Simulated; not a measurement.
`Cl[Si](Cl)(Cl)[GeH2][Si](Cl)(Cl)Cl`. Total charge 0; spin multiplicity 1.

```xyz
11

Cl    2.841    2.079   -1.196
Si    1.794    0.805    0.006
Cl    2.823   -0.948    0.143
Cl    1.661    1.630    1.864
Ge   -0.371    0.426   -0.890
Si   -1.576   -1.056    0.519
Cl   -3.444   -1.383   -0.235
Cl   -0.611   -2.845    0.660
Cl   -1.762   -0.267    2.388
H    -1.121    1.762   -0.976
H    -0.236   -0.203   -2.283
```

Problem. List the harmonic frequencies (cm⁻¹, unscaled) at PBE0-D4/def2-TZVP. (An estimate is asked.)

Solution. The calculation gave: 6i, 32, 44, 81, 82, 107, 110, 160, 171, 177, 178, 178, 205, 323, 337, 369, 520, 550, 557, 582, 599, 605, 628, 633, 842, 2154, 2168.

Wall time of a run on this molecule: PBE0-D4/def2-TZVP vibrational analysis, 3.3 min. It ran on one NVIDIA H100 GPU, with 4 threads of AMD EPYC 7R13. Shared host and GPU; development build.
